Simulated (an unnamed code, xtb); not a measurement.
**Relative energy of two structures of C5H9BSi**

Structure I: a singlet given by its coordinates. Structure II: `BC1=CC=C([SiH3])C1`, a singlet. Both are isolated molecules in the gas phase, relaxed with PBE-D3(BJ)/def2-SVP; the shapes shown needn't be the lowest conformers.

I (Å):

```yaml
atoms:
  - { symbol: C, position_ang: [-1.4602, 0.8176, -0.8738] }
  - { symbol: C, position_ang: [-2.4475, 0.0744, -0.1655] }
  - { symbol: C, position_ang: [-1.8796, -1.1261, 0.3128] }
  - { symbol: C, position_ang: [-0.5278, -1.1438, -0.0617] }
  - { symbol: C, position_ang: [-0.2103, 0.0339, -0.8360] }
  - { symbol: B, position_ang: [-0.2138, 1.3244, 0.2659] }
  - { symbol: Si, position_ang: [1.2074, 0.1984, -2.0626] }
  - { symbol: H, position_ang: [0.4102, 2.3221, -0.0508] }
  - { symbol: H, position_ang: [-0.4400, 1.0646, 1.4271] }
  - { symbol: H, position_ang: [-1.6595, 1.6568, -1.5541] }
  - { symbol: H, position_ang: [-3.4762, 0.4151, 0.0199] }
  - { symbol: H, position_ang: [-2.3765, -1.8560, 0.9652] }
  - { symbol: H, position_ang: [0.2142, -1.8915, 0.2542] }
  - { symbol: H, position_ang: [1.2054, 1.5892, -2.6275] }
  - { symbol: H, position_ang: [2.5170, -0.0732, -1.3753] }
  - { symbol: H, position_ang: [1.0505, -0.7857, -3.1921] }
```

Close contacts (Å): C1–C2 1.42, C1–C5 1.48, C1–B6 1.76, C2–C3 1.41, C3–C4 1.40, C4–C5 1.44, C5–B6 1.70, C5–Si7 1.88, C1–H10 1.10, C2–H11 1.10, C3–H12 1.10, C4–H13 1.10, B6–H8 1.22, B6–H9 1.21, Si7–H14 1.50, Si7–H15 1.50, Si7–H16 1.51.

II (Å):

```xyz
16

C    -1.2566    0.6182    0.5792
C    -1.6068    1.4342   -0.4861
C    -0.9061    1.0371   -1.6902
C    -0.0925   -0.0440   -1.4189
C    -0.2595   -0.3820    0.0382
B    -1.7894    0.7326    2.0070
Si    1.0174   -0.9276   -2.6458
H    -2.5978    1.6036    2.2781
H    -1.4203   -0.0323    2.8820
H    -2.3201    2.2701   -0.4237
H    -1.0119    1.5276   -2.6693
H     0.8886   -0.2720   -3.9922
H     0.6333   -2.3797   -2.7582
H     2.4544   -0.8704   -2.1980
H     0.7092   -0.3352    0.5889
H    -0.6074   -1.4312    0.1852
```

Runs give these differences E(II) − E(I): GFN2-xTB −3.58 kJ/mol; HF/STO-3G −59.43 kJ/mol (at GFN2-xTB geometries); r2SCAN-D4/def2-SVP +8.32 kJ/mol (at GFN2-xTB geometries).

Q: Estimate which is lower in electronic energy at CCSD(T)/def2-SVP + ΔMP2/def2-TZVPP, and by roughly how much.

A: CCSD(T)/def2-SVP + ΔMP2/def2-TZVPP gives E(II) − E(I) = +1.83 kJ/mol, slightly favouring structure I, which is too small a margin to settle the true order.

Level by level:

```tsv
level	geometry	E(II) − E(I) (kJ/mol)	departure from the last row (kJ/mol)	job, with rough time for the two
GFN2-xTB	GFN2-xTB	−3.58	−5.41	optimisation
HF/STO-3G	GFN2-xTB	−59.43	−61.26	single point, 3.4 s
r2SCAN-D4/def2-SVP	GFN2-xTB	+8.32	+6.49	single point, 17 s
PBE-D3(BJ)/def2-SVP	PBE-D3(BJ)/def2-SVP	+8.55	+6.72	optimisation, 5.8 min
HF/def2-SVP	PBE-D3(BJ)/def2-SVP	−48.14	−49.96	part of the CCSD(T) run
MP2/def2-SVP	PBE-D3(BJ)/def2-SVP	+18.38	+16.55	part of the CCSD(T) run
CCSD(T)/def2-SVP	PBE-D3(BJ)/def2-SVP	−2.38	−4.21	single point
CCSD(T)/def2-SVP + ΔMP2/def2-TZVPP	PBE-D3(BJ)/def2-SVP	+1.83		single point, 6.5 min
```

The largest departure from CCSD(T)/def2-SVP + ΔMP2/def2-TZVPP is that of HF/STO-3G, 61.26 kJ/mol. The last row adds to CCSD(T) the change of the MP2 difference between the two basis sets, here +4.21 kJ/mol.

With thermal terms from frequencies at re-optimised GFN2-xTB minima (ideal gas, soft modes damped towards free rotors, one conformer each, 298.15 K, 1 atm): the zero-point term adds −2.01 kJ/mol; ΔH is +1.43 and ΔG −2.44 kJ/mol.

The correlated steps freeze 11 core orbitals. Codes used: unnamed code, xtb 6.7.1; the last row on 2 threads of AMD EPYC (Zen 3) on a shared host.
